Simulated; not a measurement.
Species: the phosphorus ion P+. Configuration: [Ne] 3s2 3p2.

Calculated with a radial shooting solver on a logarithmic mesh with Libxc functionals: non-relativistic Kohn-Sham, TASK exchange with Perdew-Wang LDA correlation, spin-polarised, spherical densities, point nucleus; open shells are filled with parallel spins first; meta-GGA in the generalised Kohn-Sham scheme.

Energy parts (eV):
| part | energy |
|---|---|
| total | -9272.202 |
| kinetic | 9252.101 |
| electron-nucleus | -21925.343 |
| Hartree | 4019.469 |
| exchange-correlation | -618.429 |

Orbitals (lengths in bohr, moments of r in powers of bohr; <r^-3> diverges for s and p1/2; r(90%) holds 90 % of the orbital's charge):
orbital,occ.,eigenvalue (eV),<r^-3>,r(90%)
1s up,1,-2102.793,-,0.186
1s down,1,-2102.429,-,0.186
2s up,1,-189.6001,-,0.816
2s down,1,-189.3759,-,0.816
2p up,3,-139.3163,63.04,0.807
2p down,3,-138.8678,62.93,0.805
3s up,1,-25.4402,-,2.78
3s down,1,-21.9963,-,2.84
3p up,2,-15.6468,4.509,3.19

The highest occupied level is 3p up at -15.647 eV. The density falls to 0.001 e/bohr^3 at r = 3.80 bohr. Virial ratio -V/T = 2.00217. For comparison, the ionisation energy in NIST's Atomic Spectra Database is 19.769 eV (semi-empirical). In exact Kohn-Sham theory the highest level is minus the ionisation energy, but local and semilocal functionals leave it too shallow, through self-interaction and a potential that decays too fast; potentials with the right tail come closer. The electron density at the nucleus is 2186 e/bohr^3.

Empty levels of this run are not shown, since the potential may be unsettled where no density lies.

The run behind this needed 0.09 s (wall time) on one thread of Arm Neoverse V2. The host was shared with other jobs.
